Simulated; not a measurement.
Reactions of C$_{8}$H$_{10}$S, SMILES `CCSc1ccccc1`.

Isolated molecules relaxed with PBE0-D4/def2-TZVP; ΔE leaves out vibrations. CBS: MP2 limit from def2 TZ/QZ plus the TZ coupled-cluster correction, frozen cores. This one scheme is used for every species. For Br outer-core shells are correlated without core-valence functions, which leaves a few kJ/mol of doubt a bond. Scalar relativity is left out up to krypton. Each species was taken in one conformer, which may not be the lowest.

```tsv
reaction	HF/CBS(def2) (eV)	CCSD/CBS(def2) (eV)	CCSD(T)/CBS(def2) (eV)
`CCSc1ccccc1` + `OBO` → `CCOBO` + `Sc1ccccc1`	0.20	0.41	0.45
`CCSc1ccccc1` + CH₃SH → `CSc1ccccc1` + `CCS`	-0.06	-0.02	-0.02
`CCSc1ccccc1` + `CCBr` → `CCCCBr` + `Sc1ccccc1`	-0.09	-0.04	-0.01
`CCSc1ccccc1` + `C[BH][AlH2]` → `CC[BH][AlH2]` + `CSc1ccccc1`	0.04	0.08	0.09
`CCSc1ccccc1` + NH₃ → CH₃NH₂ + `CSc1ccccc1`	0.31	0.46	0.49
```

Largest T1 diagnostic: 0.013, for `OBO`.

Wall-clock times of runs on species here: PBE0-D4/def2-TZVP vibrational analysis (9 runs), 7.5 s to 3.8 min each. They ran on 2 to 4 threads of various AMD EPYC, Arm Neoverse and Intel Xeon processors (where recorded), plus one NVIDIA H100 GPU for 2 of the runs. Some shared hosts and GPUs; development build.
